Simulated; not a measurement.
Reactions of `C#CCC`.

Computed with an electronic-structure code on PBE0-D4/def2-TZVP structures; ΔE is electronic, products minus reactants. CBS: MP2 limit from def2 TZ/QZ plus the TZ coupled-cluster correction, frozen cores. This one scheme is used for every species, atoms too. Functionals use def2-TZVPP. No spin–orbit coupling; open shells (•) take unrestricted orbitals. Spin–orbit coupling would lower the free atoms: a little for C. def2 core potentials past Kr. Bonds to Te are less sure, by a few kJ/mol each and by 10 to 20 or more in all where they break to atoms, as the def2 sets lack core-valence functions. Each species was taken in one conformer, which may not be the lowest.

```json
{"reaction": "`C#CCC` → `C#CC` + `[CH2]` (triplet)", "ωB97M-V (eV)": "4.51", "ωB97X-V (eV)": "4.60", "MP2/CBS(def2) (eV)": "4.64", "CCSD(T)/CBS(def2) (eV)": "4.50"}
{"reaction": "`C#CCC` + `[CH2]1[AlH][SiH2]1` → `C[CH]1[AlH][SiH2]1` + `C#CC`", "ωB97M-V (eV)": "0.11", "ωB97X-V (eV)": "0.12", "MP2/CBS(def2) (eV)": "0.10", "CCSD(T)/CBS(def2) (eV)": "0.11"}
{"reaction": "`C#CCC` + H₂Te → `CC[TeH]` + `C#C`", "ωB97M-V (eV)": "0.25", "ωB97X-V (eV)": "0.27", "MP2/CBS(def2) (eV)": "0.11", "CCSD(T)/CBS(def2) (eV)": "0.14"}
{"reaction": "`C#CCC` + H₂ → `CC` + `C#C`", "ωB97M-V (eV)": "-0.39", "ωB97X-V (eV)": "-0.38", "MP2/CBS(def2) (eV)": "-0.33", "CCSD(T)/CBS(def2) (eV)": "-0.40"}
{"reaction": "`C#CCC` → 4 C• + 6 H•", "ωB97M-V (eV)": "43.37", "ωB97X-V (eV)": "43.20", "MP2/CBS(def2) (eV)": "43.96", "CCSD(T)/CBS(def2) (eV)": "43.24"}
{"reaction": "`C#CCC` + H₂ → `C#CC` + CH₄", "ωB97M-V (eV)": "-0.74", "ωB97X-V (eV)": "-0.73", "MP2/CBS(def2) (eV)": "-0.68", "CCSD(T)/CBS(def2) (eV)": "-0.71"}
{"reaction": "`C#CCC` → `CC1C=C1`", "ωB97M-V (eV)": "0.84", "ωB97X-V (eV)": "0.76", "MP2/CBS(def2) (eV)": "0.92", "CCSD(T)/CBS(def2) (eV)": "0.92"}
{"reaction": "`C#CCC` + `CO[SiH2]Cl` → `C#C[SiH](Cl)OC` + `CC`", "ωB97M-V (eV)": "-0.62", "ωB97X-V (eV)": "-0.59", "MP2/CBS(def2) (eV)": "-0.67", "CCSD(T)/CBS(def2) (eV)": "-0.65"}
{"reaction": "`C#CCC` → `CC1=CC1`", "ωB97M-V (eV)": "0.67", "ωB97X-V (eV)": "0.59", "MP2/CBS(def2) (eV)": "0.76", "CCSD(T)/CBS(def2) (eV)": "0.77"}
{"reaction": "`C#CCC` → `C1=CCC1`", "ωB97M-V (eV)": "-0.14", "ωB97X-V (eV)": "-0.22", "MP2/CBS(def2) (eV)": "-0.05", "CCSD(T)/CBS(def2) (eV)": "-0.08"}
```

Largest T1 diagnostic: 0.013, for `C#C`.

Wall-clock times of runs on species here (2 to 11 atoms): PBE0-D4/def2-TZVPP single point (16 runs), 0.05 to 14 s each on 2 to 4 threads, plus one NVIDIA H100 GPU for one of the runs; B97M-V/def2-TZVPP single point (16 runs), 0.15 to 21 s each on 2 to 4 threads, plus one NVIDIA H100 GPU for one of the runs; PBE0-D4/def2-TZVP relaxation (16 runs), 0.15 to 55 s each on 2 to 4 threads, plus one NVIDIA H100 GPU for one of the runs; PBE0-D4/def2-TZVP vibrational analysis (16 runs), 0.15 s to 3.7 min each on 2 to 4 threads. They ran on various AMD EPYC and Arm Neoverse processors (where recorded). Some hosts and some GPUs were shared, so the times are rough. The program was a development build.
